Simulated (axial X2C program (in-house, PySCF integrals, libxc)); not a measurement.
# Photoelectron levels of AtS⁻ by EOM-IP-CCSD

Calculated with an in-house all-electron X2C program for linear molecules (integrals from PySCF): two-component X2C with atomic mean-field Coulomb and Gaunt terms, Gaussian nuclei, basis At dyall-acv3z, S dyall-av3z with contracted cores.

R = 2.328 Å (0.920 times 2.530 Å, the PBE0 minimum at charge -1 for the lowest determinant).

Vertical detachment energies of AtS⁻ to the states of AtS:

| Ω of AtS | vertical detachment energy (eV) | above lowest (cm⁻¹) | ionised spinor | one-hole weight |
| --- | --- | --- | --- | --- |
| 3/2 | 2.113 | 0 | 53% S pπ, 28% At pπ, 10% At dπ | 0.94 |
| 1/2 | 2.640 | 4247 | 71% S pπ, 10% At pπ, 9% At dπ | 0.93 |
| 3/2 | 4.842 | 22006 | 61% At pπ, 34% S pπ | 0.93 |
| 1/2 | 5.296 | 25673 | 31% At pπ, 29% S pσ, 20% At pσ | 0.93 |
| 1/2 | 7.529 | 43680 | 47% At pπ, 21% At pσ, 15% S pσ | 0.91 |

Q: Take the first Ω = 1/2 and Ω = 3/2 rows of π character: how far apart are they, and which lies lower?

A: E(3/2) − E(1/2) = 0 − 4247 = -4247 cm⁻¹ at EOM-IP-CCSD: inverted, Ω = 3/2 lower. Splittings at this level can be off by ten to twenty per cent.

This point took 11 s on 1 thread of Arm Neoverse V1, with other jobs on the host.

Reference electrons by ω block (each with its −ω partner): 1/2: 30, 3/2: 15, 5/2: 5, 7/2: 1. 14 electrons of AtS⁻ correlated (inner shells frozen), 92 natural virtual spinors (a truncated set); levels can be off by some tenths of an eV. Roots sought by Ω: (1/2: 4, 3/2: 3, 5/2: 1); rows need 60 % one-particle weight and stop where some Ω has no more roots. Missing are any skipped roots, higher Ω and states of a further excitation; these come out far too high here and may in truth be low or lowest. T1 of the reference 0.009 (Lee–Taylor). Number of frozen shells: At 5 s, 4 p, 3 d, 1 f; S 2 s, 1 p.
